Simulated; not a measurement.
Spin states of [Mo(O)2Cl]+ ([O]=[Mo+](=[O])[Cl]). Each multiplicity (1, 3) was relaxed separately from this start (or a copy with other small noise):

```xyz
4

Mo     0.1872     0.2926     0.3595
O      1.4964    -0.4604    -0.4018
O     -0.6305    -0.7923     1.2498
Cl    -1.0531     0.9601    -1.2075
```

Charge 1. Energies are electronic, without zero-point terms. Only these multiplicities were tried. The multiplicity alone is fixed; the spatial state is the one that the search reached.

Task: Which multiplicity is lowest with PBE0/def2-TZVP with def2 ECPs (unrestricted), and by how much?

Result: Singlet < triplet. The singlet lies lowest; the triplet follows 46.8 kcal/mol above it.

```csv
state,ΔE (kcal/mol),<S²>,point group,bonding,Hessian
singlet,0.0,0.00,Cs,"same bonds, pyramidal, angles summing to 321°",minimum
triplet,46.8,2.01,C1,"same bonds, pyramidal, angles summing to 335°",minimum
```

- singlet: distances Mo1–O2 1.641 Å, Mo1–O3 1.641 Å, Mo1–Cl4 2.184 Å; angles at Mo1 105, 108, 108°.
- triplet: distances Mo1–O2 1.631 Å, Mo1–O3 1.828 Å, Mo1–Cl4 2.172 Å; angles at Mo1 108, 113, 114°.

Spin–orbit coupling is left out, which matters for heavy atoms.
